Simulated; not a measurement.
Lv12+, 104 electrons, occupied as [Rn] 5f14 6d4 (not the ground configuration).

Method: scalar-relativistic Kohn-Sham, PBE, spin-polarised, spherical densities, finite nucleus; open shells are filled with parallel spins first (spin-orbit coupling, left out, can overturn this in heavy ions); Fermi nuclear charge, rms radius 6.12 fm (estimated from 0.836 A^(1/3) + 0.57 fm); computed with a radial shooting solver on a logarithmic mesh with Libxc functionals.

Energy parts (hartree):
| part | energy |
|---|---|
| total | -51606.4461 |
| kinetic | 70675.1766 |
| electron-nucleus | -138923.2908 |
| Hartree | 17365.6276 |
| exchange-correlation | -723.9595 |

Orbitals (lengths in bohr, moments of r in powers of bohr; <r^-3> diverges for s and p1/2):
orbital  occ.  eigenvalue (hartree)      <r^4>       <r>  <r^-3>
1s down     1             -7797.746  4.917e-08  0.009133       -
1s up       1             -7797.746  4.917e-08  0.009133       -
2s up       1             -1622.625  5.822e-06   0.03842       -
2s down     1             -1622.614  5.822e-06   0.03842       -
2p up       3             -1187.222  7.698e-06   0.03966  138300
2p down     3             -1187.211  7.698e-06   0.03966  138300
3s up       1             -444.0706  0.0002096    0.1009       -
3s down     1             -444.0654  0.0002096    0.1009       -
3p up       3             -328.5255  0.0003325    0.1118   37000
3p down     3             -328.5204  0.0003325    0.1118   37000
3d up       5             -263.6597  0.0002725    0.1037    3063
3d down     5             -263.6510  0.0002725    0.1037    3063
4s up       1             -134.3457   0.003887    0.2150       -
4s down     1             -134.3356   0.003887    0.2150       -
4p up       3             -97.02139   0.006658    0.2446   10920
4p down     3             -97.01283   0.006657    0.2446   10920
4d up       5             -72.38408   0.008129    0.2530   856.7
4d down     5             -72.37380   0.008127    0.2529   856.7
4f up       7             -50.21908   0.007209    0.2391   201.1
4f down     7             -50.20916   0.007207    0.2391   201.1
5s up       1             -41.34544    0.05445    0.4213       -
5s down     1             -41.32325    0.05446    0.4214       -
5p up       3             -28.78791     0.1031    0.4921    3216
5p down     3             -28.76845     0.1030    0.4921    3214
5d up       5             -19.66369     0.1709    0.5514   226.5
5d down     5             -19.64392     0.1700    0.5511   226.6
6s up       1             -13.70074     0.8012    0.8306       -
6s down     1             -13.62596     0.7853    0.8264       -
5f up       7             -11.39166     0.3350    0.6331   41.35
5f down     7             -11.35984     0.3277    0.6307   41.59
6p up       3              -9.99208      1.727     1.006   781.7
6p down     3              -9.85987      1.702     1.001   798.8
6d up       4              -7.15762      3.672     1.210   47.85
6d down     0              -6.99902      3.703     1.210   48.25

The highest occupied level is 6d up at -194.77 eV. The density falls to 0.001 e/bohr^3 at r = 2.45 bohr. The spin density at the nucleus is -418.0 e/bohr^3 (1s -3.7, 2s -41.7, 3s 18.5, 4s 25.3, 5s -4.3, 6s -412.1). Summed over all electrons, <r^2> = 29.06 bohr^2, which gives a Langevin (diamagnetic) susceptibility term of -23 x 10^-6 cm^3/mol. The electron density at the nucleus is 5.916e+07 e/bohr^3 (large components only). Spin moment in Bohr magnetons: 4.

The run behind this took 0.29 s of wall time on one thread (processor not recorded).
